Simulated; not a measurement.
Effect of the nuclear size on neutral roentgenium, [Rn] 5f14 6d10 7s1. All-electron calculation, Dirac Kohn-Sham, exchange-only LDA, spin-unpolarised, spherical densities, finite nucleus; Fermi nuclear charge, rms radius 6.05 fm. Program: a radial shooting solver on a logarithmic mesh with Libxc functionals. The rms radius is varied about that value; shifts are against it.

rms radius (fm)  total energy shift (eV)  density at nucleus (e/bohr^3)  1s1/2 shift (meV)  2s1/2 shift (meV)  6s1/2 shift (meV)  6p1/2 shift (meV)  7s1/2 shift (meV)  6d5/2 shift (meV)  7p1/2 (empty) shift (meV)
5.4409                              -462                      3.505e+07            -165000             -34800               -173              -24.7              -17.7               3.18                     -0.615
5.5014                              -416                       3.47e+07            -149000             -31400               -156              -22.3              -15.9               2.87                     -0.554
6.0522                                 0                      3.183e+07              0.000              0.000              0.000              0.000              0.000              0.000                      0.000
6.488                                332                      2.989e+07             119000              25000                124               17.8               12.7              -2.29                      0.445
6.7906                               564                      2.868e+07             202000              42500                211               30.3               21.5              -3.89                      0.758

Slopes of the eigenvalues against <r^2> in GHz/fm^2, as finite differences over the two radii next to the reference (eigenvalue slopes, not the field-shift constants of lines): 1s1/2 5480000, 2s1/2 1150000, 6s1/2 5720, 6p1/2 820, 7s1/2 585, 6d5/2 -105, 7p1/2 (empty) 20.4.

Time and hardware: 5 timed runs behind this took 0.24 s of wall time each, on one thread (processor not recorded).
